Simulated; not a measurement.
Basis-set extrapolation for `BC(=C)[SiH2][SiH3]` (PBE0-D4/def2-TZVP geometry, frozen core). Multiplicity 1, RHF reference.

```csv
,def2-TZVPP,def2-QZVPP
HF,-683.542482,-683.565072
MP2 correlation,-0.673245,-0.718005
CCSD(T) correlation,-0.775972,not run
```

Energies in hartree. Use E(X) = E(∞) + A·exp(−7.88·√X) for Hartree–Fock and E(X) = E(∞) + B·X^(−2.97) for correlation, with X = 3 and 4, and add CCSD(T) minus MP2 of the smaller set to the MP2 limit.

Question: What is the CCSD(T) energy at the basis-set limit?

Answer: HF limit: -683.565072 + (-0.022590) × 0.13774 = -683.56818. MP2 limit: -0.718005 + (-0.044760) × 0.74074 = -0.75116. Higher-order term: -0.775972 − (-0.673245) = -0.10273. Total: -684.42207 hartree, 272.0 kJ/mol below CCSD(T)/def2-TZVPP.

Wall-clock times of runs on this molecule (14 atoms): PBE0-D4/def2-TZVPP single point, 5.5 s; CCSD(T)/def2-TZVPP single point, 17 min. They ran on 4 threads of Arm Neoverse V1. The hosts were shared, so the times are rough. The program was a development build.
